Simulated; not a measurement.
Initial-state core-level shifts of neutral meitnerium when its valence configuration changes from [Rn] 5f14 6d7 7s2. Calculated with a radial shooting solver on a logarithmic mesh with Libxc functionals: Dirac Kohn-Sham, PBEsol, spin-unpolarised, spherical densities, finite nucleus; open shells are shared between the two j in proportion to 2j + 1; Fermi nuclear charge, rms radius 6.02 fm (estimated from 0.836 A^(1/3) + 0.57 fm). Shifts are changes of the shell-averaged eigenvalues in eV (positive: less bound); the change of the density at the nucleus, which sets a Mossbauer isomer shift, is in e/bohr^3, on a base of 2.67e+07.

valence	1s	3s	4p	4d	density at nucleus
5f14 6d5 7s2 7p2	-7.479	-7.622	-7.598	-7.600	+657
5f14 6d8 7s1	+1.359	+1.465	+1.454	+1.456	-1186
5f14 6d9	+2.552	+2.757	+2.739	+2.742	-2271
5f13 6d8 7s2	-7.441	-8.680	-8.401	-8.374	+772
5f12 6d5 7s2 7p4	-31.111	-34.031	-33.324	-33.268	+3115
5f13 6d7 7s2 7p1	-11.399	-12.706	-12.415	-12.389	+1106
5f14 6d7 7s1.5 7p0.5	-1.152	-1.126	-1.129	-1.128	-486
5f13 6d4 7s2 7p4	-22.991	-24.581	-24.214	-24.190	+2263
5f14 6d6 7s2 7p1	-3.765	-3.830	-3.821	-3.822	+315

Run times: 10 timed runs behind this took 0.22 to 0.25 s of wall time each (median 0.23 s), on one thread (processor not recorded).
